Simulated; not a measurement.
Results of a calculation; reference values are marked as such.
The francium ion Fr2+ inside a hard spherical wall (all orbitals vanish at R), configuration held at [Hg] 6p5 and not refilled when levels cross. Code: a radial shooting solver on a logarithmic mesh with Libxc functionals. Model: scalar-relativistic Kohn-Sham, LDA (Slater exchange, Perdew-Wang correlation), spin-polarised, spherical densities, finite nucleus; open shells are filled with parallel spins first (spin-orbit coupling, left out, can overturn this in heavy ions); Fermi nuclear charge, rms radius 5.6951 fm. Eigenvalues in eV for spin up, with the zero of energy where the potential of the charges vanishes at infinity; a dash marks a level that is unbound or too diffuse for the functional's potential to be trusted. A positive occupied level is held by the wall or, in an anion where self-interaction has pushed it up, behind a barrier. The pressure on the wall is -dE/dV.

| R (bohr) | E (hartree) | kinetic (hartree) | e(5p) | e(5d) | e(6s) | e(6p) | e(7s, empty) | e(6d, empty) | pressure (GPa) |
|---|---|---|---|---|---|---|---|---|---|
| free | -24234.9703 | 27868.811 | -159.87 | -73.950 | -44.409 | -27.323 | -12.293 | -11.490 | 0 |
| 20 | -24234.9703 | 27868.811 | -159.87 | -73.950 | -44.409 | -27.323 | -12.293 | -11.490 | < 0.0001 |
| 15 | -24234.9703 | 27868.811 | -159.87 | -73.950 | -44.409 | -27.323 | -12.293 | -11.490 | < 0.0001 |
| 7 | -24234.9701 | 27868.815 | -159.86 | -73.939 | -44.400 | -27.314 | -11.870 | -11.333 | 0.0268 |
| 6 | -24234.9679 | 27868.843 | -159.78 | -73.866 | -44.340 | -27.252 | -10.874 | -10.927 | 0.369 |
| 5 | -24234.9467 | 27869.049 | -159.32 | -73.416 | -43.975 | -26.845 | -7.621 | -9.494 | 4.84 |
| 3.5 | -24234.3854 | 27872.652 | -153.98 | -68.355 | -39.596 | -21.089 | 17.390 | 2.445 | 236 |
| 3 | -24233.2728 | 27878.418 | -148.02 | -62.802 | -33.753 | -12.925 | 45.287 | 16.431 | 952 |
| 2.5 | -24229.8112 | 27894.249 | -136.12 | -51.680 | -18.932 | 7.503 | 104.97 | 47.680 | 4450 |
| 1.5 | -24163.6219 | 28134.175 | -40.648 | 53.791 | 193.21 | 265.74 | 655.13 | 358.93 | 228000 |

Time and hardware: 10 timed runs behind this took 0.29 to 0.33 s of wall time each (median 0.3 s), on one thread (processor not recorded).
